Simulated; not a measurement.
`BCB[SiH2]F` + SiH₄ → `F[SiH2]B[SiH3]` + `BC`  (formal exchange of groups at a B–C bond)

Calculated with an electronic-structure code (gas phase, PBE0-D4/def2-TZVP geometries, no zero-point term in ΔE). CCSD(T)/CBS adds triple-zeta CCSD(T) − MP2 to the extrapolated MP2 energy (def2 sets, frozen cores). This one scheme is used for every species. DFT in def2-TZVPP. B3LYP here is the variant with VWN-RPA as its local correlation; programs differ in this. Each species was taken in one conformer, which may not be the lowest.

| level | ΔE (kJ/mol) |
| --- | --- |
| B3LYP-D4 | 32.2 |
| r2SCANh-D4 | 32.2 |
| CCSD(T)/def2-SVP | 38.3 |
| CCSD/def2-TZVPP | 32.7 |

(1) What does CCSD(T)/CBS give? (An estimate is asked.)

Largest T1 diagnostic among the species: 0.013.

Answers

(1) The program gave: +33.4 kJ/mol. The listed levels differ from it by -1.2, -1.2, 4.9, -0.7 kJ/mol.

At CCSD(T), def2-SVP lies +4.9 kJ/mol from the extrapolated value and def2-TZVPP +0.9 kJ/mol. Leaving LDA and LC-ωPBE aside and taking each functional with its dispersion term where it has one, the values, not all of them listed here, spread over 9.3 kJ/mol, from B97M-V to ωB97M-V. LDA lies +7.6 kJ/mol from PBE without D4. In def2-TZVPP, CCSD(T) changes the Hartree–Fock value by +4.3 kJ/mol (the triples alone add +1.6 kJ/mol) and MP2 changes it by +11.2 kJ/mol.

CCSD(T)/CBS has its own doubt, a few kJ/mol and more with outer-core shells, so smaller differences from it don't rank the levels.

Wall times of runs on species here (5 to 12 atoms): PBE0-D4/def2-TZVPP single point (4 runs), 0.45 to 4.1 s each; r2SCANh-D4/def2-TZVPP single point (4 runs), 1.1 to 6.5 s each; wB97M-V/def2-TZVPP single point (4 runs), 2.2 to 17 s each; PBE0-D4/def2-TZVP vibrational analysis (4 runs), 9 s to 2.7 min each. They ran on 2 to 4 threads of Arm Neoverse V2 or Intel Xeon 6975P-C (where recorded). Some hosts were shared with other jobs. The program was a development build.
